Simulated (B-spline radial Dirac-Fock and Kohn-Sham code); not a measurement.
Dipole and non-dipole photoemission parameters of Cf⁵⁺ 4f5/2

System: californium as Cf⁵⁺, [Rn] 5f7; threshold 619.7 eV (orbital energy of the model). Model: Dirac-Hartree-Slater photoionisation with a Latter tail; cross sections with all multipoles, angular parameters from the dipole term and its interference with E2. Program: a radial atomic solver.

The run's input, task.json:

```json
{"items": [{
  "Z": 98,
  "q": 5,
  "cfg": [[1, 0, 2], [2, 0, 2], [2, 1, 6], [3, 0, 2], [3, 1, 6], [3, 2, 10], [4, 0, 2], [4, 1, 6], [4, 2, 10], [4, 3, 14], [5, 0, 2], [5, 1, 6], [5, 2, 10], [5, 3, 7], [6, 0, 2], [6, 1, 6]],
  "A": 251,
  "rrms": 5.8435,
  "do": "xps",
  "hv": [56.9, 62.6, 156.0, 220.0, 270.0, 297.0, 300, 328.0, 400, 438.0, 454.0, 1000, 1253.6, 1486.9, 1500.0, 1750.0, 1890.0, 2630.0, 2680.0, 2984.4, 3240.0, 3690.0, 3800.0, 3890.0, 4000, 5650.0, 6000, 6870.0, 7160.0, 7400.0]
}]}
```

Run with: `python xray2_run.py task.json out`

For linearly polarised light dσ/dΩ = σ/(4π) [1 + β P₂(cos θ) + (δ + γ cos²θ) sin θ cos φ], with θ from the polarisation vector and φ the angle between the beam and the projection of the electron momentum on the plane normal to the polarisation.

| hν (eV) | σ (kb) | β | γ | δ |
| --- | --- | --- | --- | --- |
| 1000 | 1030 | 0.476 | -0.059 | 0.003 |
| 1253.6 | 635 | 0.680 | -0.062 | 0.020 |
| 1486.9 | 419 | 0.810 | -0.038 | 0.035 |
| 1500 | 409 | 0.816 | -0.037 | 0.036 |
| 1750 | 272 | 0.908 | 0.007 | 0.051 |
| 1890 | 219 | 0.946 | 0.036 | 0.058 |
| 2630 | 82.5 | 1.051 | 0.220 | 0.093 |
| 2680 | 77.9 | 1.055 | 0.233 | 0.096 |
| 2984.4 | 55.6 | 1.071 | 0.313 | 0.108 |
| 3240 | ? | ? | ? | ? |
| 3690 | 27.8 | 1.082 | 0.494 | 0.135 |
| 3800 | 25.2 | 1.081 | 0.521 | 0.139 |
| 3890 | 23.3 | 1.081 | 0.543 | 0.143 |
| 4000 | 21.2 | 1.079 | 0.570 | 0.147 |
| 5650 | 6.34 | 1.036 | 0.923 | 0.205 |
| 6000 | 5.10 | 1.025 | 0.989 | 0.217 |
| 6870 | 3.10 | 0.995 | 1.139 | 0.246 |
| 7160 | 2.65 | 0.985 | 1.185 | 0.255 |
| 7400 | 2.34 | 0.977 | 1.222 | 0.263 |

Question: Give the values at 3240 eV.

Answer: σ = 42.7 kb, β = 1.079, γ = 0.380, δ = 0.118.

Values without a named source are computed, but for edge energies of neutral atoms, which are taken from tables.
